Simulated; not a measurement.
Cartesian coordinates (Å):
SMILES: S1C(SC=C1)=C1SC=CS1
```xyz
14

C     -3.2047     0.5024     0.3745
C     -3.1399    -0.8366     0.3226
S     -1.5605    -1.5805     0.1215
C     -0.6714    -0.0354     0.0738
C      0.6714     0.0354    -0.0738
S      1.7052    -1.4084    -0.2374
C      3.2047    -0.5024    -0.3745
C      3.1399     0.8366    -0.3226
S      1.5605     1.5805    -0.1215
S     -1.7052     1.4084     0.2374
H     -4.1249     1.0749     0.4964
H     -4.0001    -1.5029     0.3964
H      4.1249    -1.0749    -0.4964
H      4.0001     1.5029    -0.3964
```
Charge 0, multiplicity 1.

Calculation: frozen-core CCSD(T)/def2-SVP // B3LYP-D3(BJ)/def2-SVP. The restricted HF reference is unstable towards unrestricted orbitals.

```json
{
 "HF energy": "-1818.89059 Ha",
 "MP2 correlation energy": "-1.29848 Ha"
}
```

### Question
Estimate the CCSD correlation energy, the (T) correction, the total energy and the T1 diagnostic.

### Answer

```yaml
CCSD correlation energy: -1.36429 Ha
"(T) correction": -0.06329 Ha
CCSD(T) total energy: -1820.31817 Ha
T1 diagnostic: 0.015
```
